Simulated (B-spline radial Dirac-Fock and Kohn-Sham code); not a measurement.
Compton profile of Am

System: the Am atom, [Rn] 5f7 6d1 7s1 (not the ground configuration).

These are calculated numbers from a radial finite-basis atomic code; the model is the impulse approximation on relativistic Hartree-Fock (Dirac-Fock) wave functions, averaged over the configuration. pz is in atomic units of momentum; subshell profiles are per electron, for a selection of subshells; open shells are spread over both j values by their weights.

| pz | J total | J 3d3/2 | J 3d5/2 | J 5p3/2 | J 7s1/2 |
| --- | --- | --- | --- | --- | --- |
| 0 | 12.89 | 0.0234 | 0.0242 | 0.162 | 1.98 |
| 0.1 | 12.58 | 0.0234 | 0.0242 | 0.162 | 1.69 |
| 0.2 | 11.88 | 0.0234 | 0.0242 | 0.162 | 1.06 |
| 0.3 | 11.17 | 0.0234 | 0.0242 | 0.162 | 0.508 |
| 0.4 | 10.60 | 0.0234 | 0.0242 | 0.162 | 0.203 |
| 0.5 | 10.16 | 0.0234 | 0.0242 | 0.162 | 0.0889 |
| 0.6 | 9.749 | 0.0234 | 0.0242 | 0.162 | 0.0627 |
| 0.8 | 8.930 | 0.0234 | 0.0242 | 0.160 | 0.0589 |
| 1 | 8.116 | 0.0234 | 0.0242 | 0.157 | 0.0434 |
| 1.2 | 7.395 | 0.0234 | 0.0242 | 0.153 | 0.0250 |
| 1.4 | 6.807 | 0.0234 | 0.0242 | 0.146 | 0.0126 |
| 1.6 | 6.343 | 0.0234 | 0.0242 | 0.138 | 0.00640 |
| 1.8 | 5.968 | 0.0234 | 0.0242 | 0.128 | 0.00399 |
| 2 | 5.645 | 0.0233 | 0.0242 | 0.116 | 0.00334 |
| 2.5 | 4.913 | 0.0233 | 0.0242 | 0.0852 | 0.00316 |
| 3 | 4.212 | 0.0233 | 0.0242 | 0.0562 | 0.00231 |
| 4 | 3.089 | 0.0233 | 0.0242 | 0.0213 | 0.000661 |
| 5 | 2.454 | 0.0233 | 0.0242 | 0.0126 | 0.000352 |
| 7 | 1.816 | 0.0231 | 0.0239 | 0.0108 | 0.000237 |
| 10 | 1.139 | 0.0220 | 0.0226 | 0.00287 | 4.62e-05 |
| 15 | 0.5660 | 0.0174 | 0.0175 | 0.00126 | 2.74e-05 |
| 20 | 0.3253 | 0.0114 | 0.0110 | 0.000622 | 5.93e-06 |
| 30 | 0.1321 | 0.00355 | 0.00317 | 9.22e-05 | 3.47e-06 |
| 40 | 0.06402 | 0.000980 | 0.000811 | 8.20e-05 | 1.17e-06 |
| 60 | 0.02119 | 9.07e-05 | 6.49e-05 | 2.80e-05 | < 1e-6 |
| 100 | 0.005118 | 2.49e-06 | 1.33e-06 | 2.19e-06 | < 1e-6 |

J(0) = 12.89. The 7s1/2 subshell gives the largest part, 15 %.

Mean momentum ⟨p⟩ by subshell (a.u.): 1s1/2 119, 2s1/2 42.1, 2p1/2 54.4, 2p3/2 42.9, 3s1/2 20.7, 3p1/2 24.7, 3p3/2 21.2, 3d3/2 25.5, 3d5/2 24.5, 4s1/2 11.1, 4p1/2 12.5, 4p3/2 11.1, 4d3/2 12.5, 4d5/2 12.1, 4f5/2 13.3, 4f7/2 13.1, 5s1/2 5.61, 5p1/2 6.04, 5p3/2 5.37, 5d3/2 5.46, 5d5/2 5.26, 5f5/2 3.98, 5f7/2 3.85, 6s1/2 2.32, 6p1/2 2.35, 6p3/2 1.94, 6d3/2 0.995, 6d5/2 0.937, 7s1/2 0.530.
